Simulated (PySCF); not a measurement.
Screening by computed properties: pick the candidate that meets the target.

All species are isolated and taken at one optimised geometry, non-relativistic unless stated. Electronic properties by PySCF.

Dipoles, sizes and rotational constants follow the conformer. The torsions of the flexible species, by atom-mapped SMILES:
- `[SiH3:1][SiH2:2][SiH2:3][SiH3:4]`: Si1–Si2–Si3–Si4 57°
- `[CH3:1][N:2]([CH3:3])[C:4](=[O:5])[C:6]#[C:7][CH2:8][F:9]`: C1–N2–C4–O5 180°
- `[O:1]=[C:2]=[N:3][c:4]1[cH:5][cH:6][cH:7][cH:8][c:9]1[F:10]`: C2–N3–C4–C5 180°
- `[CH2:1]=[C:2]([CH3:3])/[C:4]([F:5])=[CH:6]/[C:7]([NH2:8])=[O:9]`: C1–C2–C4–F5 0°, C4–C6–C7–N8 0°, H–N8–C7–C6 180°, H–N8–C7–C6 0°
- `[CH3:1][CH2:2][PH+:3]1[CH:4]=[CH:5][CH:6]=[CH:7]1`: C1–C2–P3–C4 -176°
- `[F:1][CH2:2][c:3]1[cH:4][c+:5]1[F:6]`: F1–C2–C3–C4 0°
- `[O:1]=[C:2]([Cl:3])/[CH:4]=[CH:5]/[SiH3:6]`: O1–C2–C4–C5 0°
- `[N:1]#[C:2][c:3]1[cH:4][cH:5][cH:6][c:7]([OH:8])[c:9]1[F:10]`: H–O8–C7–C6 180°
- `[O:1]=[C:2]([SiH3:3])/[CH:4]=[CH:5]\[Cl:6]`: O1–C2–C4–C5 179°

Question: Wanted: electronic spatial extent ⟨r²⟩ about the centre of nuclear charge between 1400 bohr² and 1450 bohr² (PBE0/def2-SVPD) and HOMO–LUMO gap below 7.7 eV (PBE0/def2-SVPD), at GFN2-xTB geometries. Which candidate meets both?
A. `FCc1c[c+]1F`
B. `C(/C(Cl)=O)=C\[SiH3]`
C. `C=C(C)/C(F)=C/C(N)=O`
D. `FCC#CC(=O)N(C)C`
E. `CC[PH+]1C=CC=C1`
F. `O=C=Nc1ccccc1F`
G. `[SiH3][SiH2][SiH2][SiH3]`

Answer: F. Computed values:
| species | electronic spatial extent ⟨r²⟩ about the centre of nuclear charge | HOMO–LUMO gap |
| --- | --- | --- |
| FCc1c[c+]1F | 617 bohr² | 7.58 eV |
| CC[PH+]1C=CC=C1 | 965 bohr² | 5.12 eV |
| [SiH3][SiH2][SiH2][SiH3] | 1326 bohr² | 7.74 eV |
| C(/C(Cl)=O)=C\[SiH3] | 1354 bohr² | 5.99 eV |
| O=C=Nc1ccccc1F | 1439 bohr² | 6.14 eV |
| C=C(C)/C(F)=C/C(N)=O | 1455 bohr² | 5.51 eV |
| FCC#CC(=O)N(C)C | 1712 bohr² | 6.44 eV |

Question: Wanted: HOMO energy between -7.4 eV and -7.2 eV (PBE0/def2-SVPD) and static isotropic polarisability below 89 au (PBE0/def2-SVPD), at GFN2-xTB geometries. Which candidate meets both?
A. `O=C=Nc1ccccc1F`
B. `N#Cc1c(c(ccc1)O)F`
C. `[SiH3][SiH2][SiH2][SiH3]`
D. `O=C(Cl)/C=C/[SiH3]`
E. `CC[PH+]1C=CC=C1`
F. `FCc1c[c+]1F`
G. `CN(C)C(=O)C#CCF`

Answer: G. Computed values:
| species | HOMO energy | static isotropic polarisability |
| --- | --- | --- |
| FCc1c[c+]1F | -15.42 eV | 39.9 au |
| CC[PH+]1C=CC=C1 | -12.08 eV | 82.8 au |
| O=C(Cl)/C=C/[SiH3] | -8.66 eV | 85.5 au |
| [SiH3][SiH2][SiH2][SiH3] | -8.23 eV | 121.1 au |
| N#Cc1c(c(ccc1)O)F | -7.49 eV | 89.6 au |
| CN(C)C(=O)C#CCF | -7.32 eV | 88.1 au |
| O=C=Nc1ccccc1F | -7.14 eV | 91.7 au |

Question: Wanted: lowest triplet excitation (Tamm–Dancoff) below 3.3 eV (TDA PBE0/def2-SVPD) and dipole moment above 3.6 D (PBE0/def2-SVPD), at GFN2-xTB geometries. Which candidate meets both?
A. `[SiH3][SiH2][SiH2][SiH3]`
B. `O=C=NC1=CC=CC=C1F`
C. `C=C(C)/C(F)=C/C(N)=O`
D. `CN(C)C(=O)C#CCF`
E. `O=C([SiH3])/C=C\Cl`
F. `N#Cc1cccc(O)c1F`

Answer: C. Computed values:
```csv
species,lowest triplet excitation (Tamm–Dancoff),dipole moment
O=C([SiH3])/C=C\Cl,2.30 eV,2.91 D
C=C(C)/C(F)=C/C(N)=O,3.02 eV,3.79 D
N#Cc1cccc(O)c1F,3.63 eV,4.17 D
O=C=NC1=CC=CC=C1F,3.84 eV,3.35 D
CN(C)C(=O)C#CCF,4.23 eV,2.40 D
[SiH3][SiH2][SiH2][SiH3],5.81 eV,0.19 D
```

Question: Wanted: lowest singlet excitation between 4 eV and 4.9 eV (TDDFT PBE0/def2-SVPD) and smallest rotational constant below 1 GHz (GFN2-xTB), at GFN2-xTB geometries. Which candidate meets both?
A. `O=C([SiH3])/C=C\Cl`
B. `N#Cc1cccc(O)c1F`
C. `[SiH3][SiH2][SiH2][SiH3]`
D. `c1ccc(c(c1)F)N=C=O`
E. `CN(C)C(=O)C#CCF`

Answer: B. Computed values:
| species | lowest singlet excitation | smallest rotational constant |
| --- | --- | --- |
| O=C([SiH3])/C=C\Cl | 2.90 eV | 1.177 GHz |
| N#Cc1cccc(O)c1F | 4.78 eV | 0.791 GHz |
| CN(C)C(=O)C#CCF | 4.95 eV | 0.621 GHz |
| c1ccc(c(c1)F)N=C=O | 5.17 eV | 0.726 GHz |
| [SiH3][SiH2][SiH2][SiH3] | 6.61 eV | 0.918 GHz |

Cost: 9 timed runs behind this (TDDFT PBE0/def2-SVPD; inputs of 9 to 17 atoms) took 20 s to 2 min of wall time each (median 47 s), on one thread of various Arm Neoverse and Intel Xeon processors (where recorded). Some hosts were shared with other jobs, which can slow a run.
